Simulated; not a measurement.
Reactions of `[CH3][Al]([CH3])[N]=C=O`.

Program: an electronic-structure code. Geometries: PBE0-D4/def2-TZVP. ΔE: electronic, gas phase. CBS: MP2 limit from def2 TZ/QZ plus the TZ coupled-cluster correction, frozen cores. This one scheme is used for every species. DFT in def2-TZVPP. B3LYP here is the variant with VWN-RPA as its local correlation; programs differ in this. Elements past krypton have def2 core potentials. For Ge, Se, Te outer-core shells are correlated without core-valence functions, which leaves a few kJ/mol of doubt a bond. Scalar relativity is left out up to krypton. One conformer a species, not always the lowest. Close contacts that the SMILES don't draw, and that count in the energies: S···Al 2.52 Å in `[CH3][Al]([CH3])[CH2]S`.

```json
{"reaction": "`[CH3][Al]([CH3])[N]=C=O` + H₂Te → `[CH3][Al]([CH3])[TeH]` + `N=C=O`", "B3LYP-D4 (kcal/mol)": "7.9", "B2PLYP (kcal/mol)": "8.0", "CCSD(T)/CBS(def2) (kcal/mol)": "5.8"}
{"reaction": "`[CH3][Al]([CH3])[N]=C=O` + `OB(O)O` → `COB(O)O` + `[CH3][AlH][N]=C=O`", "B3LYP-D4 (kcal/mol)": "23.0", "B2PLYP (kcal/mol)": "23.7", "CCSD(T)/CBS(def2) (kcal/mol)": "24.7"}
{"reaction": "`[CH3][Al]([CH3])[N]=C=O` + `BB` → `[BH2][Al]([CH3])[CH3]` + `BN=C=O`", "B3LYP-D4 (kcal/mol)": "18.6", "B2PLYP (kcal/mol)": "18.8", "CCSD(T)/CBS(def2) (kcal/mol)": "18.6"}
{"reaction": "`[CH3][Al]([CH3])[N]=C=O` + `CCC(C)=O` → `[CH3][AlH][N]=C=O` + `CCCC(C)=O`", "B3LYP-D4 (kcal/mol)": "12.6", "B2PLYP (kcal/mol)": "13.1", "CCSD(T)/CBS(def2) (kcal/mol)": "12.2"}
{"reaction": "`[CH3][Al]([CH3])[N]=C=O` + `[OH][GeH2][OH]` → `C[O][GeH2][OH]` + `[CH3][AlH][N]=C=O`", "B3LYP-D4 (kcal/mol)": "23.6", "B2PLYP (kcal/mol)": "24.5", "CCSD(T)/CBS(def2) (kcal/mol)": "25.4"}
{"reaction": "`[CH3][Al]([CH3])[N]=C=O` + `S[CH2][GeH3]` → `[CH3][Al]([CH3])[CH2]S` + `O=C=[N][GeH3]`", "B3LYP-D4 (kcal/mol)": "20.3", "B2PLYP (kcal/mol)": "20.6", "CCSD(T)/CBS(def2) (kcal/mol)": "20.4"}
{"reaction": "`[CH3][Al]([CH3])[N]=C=O` + H₂Se → `C[SeH]` + `[CH3][AlH][N]=C=O`", "B3LYP-D4 (kcal/mol)": "12.6", "B2PLYP (kcal/mol)": "12.4", "CCSD(T)/CBS(def2) (kcal/mol)": "13.0"}
{"reaction": "`[CH3][Al]([CH3])[N]=C=O` + `C#C[SiH3]` → `C#[C][Al]([CH3])[CH3]` + `O=C=N[SiH3]`", "B3LYP-D4 (kcal/mol)": "9.4", "B2PLYP (kcal/mol)": "9.4", "CCSD(T)/CBS(def2) (kcal/mol)": "9.4"}
{"reaction": "`[CH3][Al]([CH3])[N]=C=O` + H₂ → `[CH3][AlH][CH3]` + `N=C=O`", "B3LYP-D4 (kcal/mol)": "33.8", "B2PLYP (kcal/mol)": "33.6", "CCSD(T)/CBS(def2) (kcal/mol)": "34.1"}
{"reaction": "`[CH3][Al]([CH3])[N]=C=O` + H₂Se → `[CH3][Al]([CH3])[SeH]` + `N=C=O`", "B3LYP-D4 (kcal/mol)": "6.8", "B2PLYP (kcal/mol)": "7.0", "CCSD(T)/CBS(def2) (kcal/mol)": "5.5"}
```

Largest T1 diagnostic: 0.018, for `N=C=O`.

Wall times of runs on species here (2 to 16 atoms): PBE0-D4/def2-TZVPP single point (25 runs), 0.05 to 4.4 s each on 2 to 4 threads, plus one NVIDIA H100 GPU for one of the runs; B3LYP-D4/def2-TZVPP single point (25 runs), 0.1 to 7 s each on 2 to 4 threads, plus one NVIDIA H100 GPU for one of the runs; PBE0-D4/def2-TZVP relaxation (25 runs), 0.15 s to 2.5 min each on 2 to 4 threads, plus one NVIDIA H100 GPU for one of the runs; CCSD(T)/def2-TZVPP single point (25 runs), 0.1 s to 14 min each on 2 to 4 threads, plus one NVIDIA H100 GPU for 3 of the runs; PBE0-D4/def2-TZVP vibrational analysis (23 runs), 0.15 s to 3.8 min each on 2 to 4 threads. They ran on various AMD EPYC, Arm Neoverse and Intel Xeon processors (where recorded). Some hosts and some GPUs were shared, and the program was a development build.
